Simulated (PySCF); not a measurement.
The aim was a calculation of C$_{2}$H$_{3}$AlCl$_{2}$ (SMILES C=[CH][Al]([Cl])[Cl]), singlet, at a GFN2-xTB geometry (such geometries of metal compounds can be far from the true shape) with CASSCF(4,6)/6-31G in PySCF.

The PySCF input:
```python
from pyscf import gto, scf, mcscf
import numpy

mol = gto.Mole()
mol.atom = '''
    Al   -0.043870   -0.118421    0.087747
    Cl   -0.520093   -1.142196    1.777237
    Cl    0.513936    1.832012    0.224260
    C    -0.118460   -1.000882   -1.680946
    C     0.191243   -0.340228   -2.794149
    H    -0.415124   -2.044776   -1.772067
    H     0.160752   -0.793137   -3.776714
    H     0.492646    0.697178   -2.766804
'''
mol.basis = '6-31g'
mol.charge = 0
mol.spin = 0
mol.verbose = 4
mol.build()

mf = scf.RHF(mol)
mf.kernel()
mc = mcscf.CASSCF(mf, 4, 6)
mc.fix_spin_(ss=0.0)
mc.kernel()
occ = numpy.linalg.eigvalsh(mc.fcisolver.make_rdm1(mc.ci, mc.ncas, mc.nelecas))[::-1]
ss = mc.fcisolver.spin_square(mc.ci, mc.ncas, mc.nelecas)[0]
print('natural occupations', occ.round(4), ' <S^2>', round(ss, 4))
```

The log (banner, timings and long lists left out):

```
               |grad[o]|=0.00108  |grad[c]|=0.000293  |ddm|=1.57e-05  |maxRot[o]|=0.00733
macro iter  32 ( 21 JK    4 micro), CASSCF E = -1238.40461117512  dE =  6.00559588e-07  S^2 = 0.0000000
               |grad[o]|=0.00103  |grad[c]|=0.000709  |ddm|=3.49e-05  |maxRot[o]|=0.0594
macro iter  33 ( 25 JK    4 micro), CASSCF E = -1238.40461164276  dE = -4.67642849e-07  S^2 = 0.0000000
               |grad[o]|=0.000931  |grad[c]|=0.00027  |ddm|=1.83e-05  |maxRot[o]|=0.00691
macro iter  34 ( 21 JK    4 micro), CASSCF E = -1238.40461115962  dE =  4.83145186e-07  S^2 = 0.0000000
               |grad[o]|=0.0009  |grad[c]|=0.000717  |ddm|=4.49e-05  |maxRot[o]|=0.0587
macro iter  35 ( 25 JK    4 micro), CASSCF E = -1238.40461156519  dE = -4.05573246e-07  S^2 = 0.0000000
               |grad[o]|=0.00081  |grad[c]|=0.000256  |ddm|=1.64e-05  |maxRot[o]|=0.00502
macro iter  36 ( 21 JK    4 micro), CASSCF E = -1238.40461075592  dE =  8.09272251e-07  S^2 = 0.0000000
               |grad[o]|=0.000785  |grad[c]|=0.000766  |ddm|=4.4e-05  |maxRot[o]|=0.0604
macro iter  37 ( 25 JK    4 micro), CASSCF E = -1238.40461114880  dE = -3.92880793e-07  S^2 = 0.0000000
               |grad[o]|=0.000735  |grad[c]|=0.000227  |ddm|=1.94e-05  |maxRot[o]|=0.00302
macro iter  38 ( 21 JK    4 micro), CASSCF E = -1238.40461296932  dE = -1.82052577e-06  S^2 = 0.0000000
               |grad[o]|=0.00072  |grad[c]|=0.000856  |ddm|=4.73e-05  |maxRot[o]|=0.0196
macro iter  39 (  7 JK    2 micro), CASSCF E = -1238.40461455431  dE = -1.58498642e-06  S^2 = 0.0000000
               |grad[o]|=0.000678  |grad[c]|=0.00139  |ddm|=2.02e-05  |maxRot[o]|=0.0383
macro iter  40 (  7 JK    2 micro), CASSCF E = -1238.40461651040  dE = -1.95608891e-06  S^2 = 0.0000000
               |grad[o]|=0.000648  |grad[c]|=0.000767  |ddm|=1.97e-05  |maxRot[o]|=0.0518
macro iter  41 (  7 JK    2 micro), CASSCF E = -1238.40461910864  dE = -2.59824424e-06  S^2 = 0.0000000
               |grad[o]|=0.000624  |grad[c]|=0.000763  |ddm|=2.36e-05  |maxRot[o]|=0.0602
macro iter  42 (  7 JK    2 micro), CASSCF E = -1238.40462246487  dE = -3.35623145e-06  S^2 = 0.0000000
               |grad[o]|=0.000598  |grad[c]|=0.00353  |ddm|=2.21e-05  |maxRot[o]|=0.0649
macro iter  43 (  7 JK    2 micro), CASSCF E = -1238.40462678528  dE = -4.32040633e-06  S^2 = 0.0000000
               |grad[o]|=0.00057  |grad[c]|=0.00693  |ddm|=2.79e-05  |maxRot[o]|=0.0673
macro iter  44 (  7 JK    2 micro), CASSCF E = -1238.40463230897  dE = -5.52369124e-06  S^2 = 0.0000000
               |grad[o]|=0.000538  |grad[c]|=0.0102  |ddm|=2.79e-05  |maxRot[o]|=0.0686
macro iter  45 (  7 JK    2 micro), CASSCF E = -1238.40463940047  dE = -7.09150140e-06  S^2 = 0.0000000
               |grad[o]|=0.000506  |grad[c]|=0.0129  |ddm|=3.5e-05  |maxRot[o]|=0.0693
macro iter  46 (  7 JK    2 micro), CASSCF E = -1238.40464852011  dE = -9.11964071e-06  S^2 = 0.0000000
               |grad[o]|=0.000473  |grad[c]|=0.0147  |ddm|=4.2e-05  |maxRot[o]|=0.0696
macro iter  47 (  7 JK    2 micro), CASSCF E = -1238.40466033412  dE = -1.18140078e-05  S^2 = 0.0000000
               |grad[o]|=0.000443  |grad[c]|=0.0154  |ddm|=7.25e-05  |maxRot[o]|=0.0697
macro iter  48 (  7 JK    2 micro), CASSCF E = -1238.40467571522  dE = -1.53810979e-05  S^2 = 0.0000000
               |grad[o]|=0.000413  |grad[c]|=0.015  |ddm|=0.000101  |maxRot[o]|=0.0698
macro iter  49 (  7 JK    2 micro), CASSCF E = -1238.40469584570  dE = -2.01304770e-05  S^2 = 0.0000000
               |grad[o]|=0.000392  |grad[c]|=0.0135  |ddm|=0.000138  |maxRot[o]|=0.0699
macro iter  50 (  7 JK    2 micro), CASSCF E = -1238.40472268761  dE = -2.68419096e-05  S^2 = 0.0000000
               |grad[o]|=0.000384  |grad[c]|=0.0112  |ddm|=0.000193  |maxRot[o]|=0.0699
1-step CASSCF not converged,  50 macro (830 JK 168 micro) steps
CASSCF canonicalization
Density matrix diagonal elements [1.99973979 1.9983355  1.91108321 0.0908415 ]
CASSCF energy = -1238.40472268761
CASCI E = -1238.40472268761  E(CI) = -15.2604863936701  S^2 = 0.0000000
natural occupations [2.     1.9981 1.9114 0.0905]  <S^2> 0.0
```

Task: Why isn't this the intended calculation, and what should change?

Result: The numbers of orbitals and electrons are swapped; PySCF takes orbitals first. The run doesn't converge: `1-step CASSCF not converged,  50 macro (830 JK 168 micro) steps`. Mend: CASSCF(mf, 6, 4).
```diff
 mf.kernel()
-mc = mcscf.CASSCF(mf, 4, 6)
+mc = mcscf.CASSCF(mf, 6, 4)
 mc.fix_spin_(ss=0.0)
```
The mended run converges to -1238.43097 Eh.
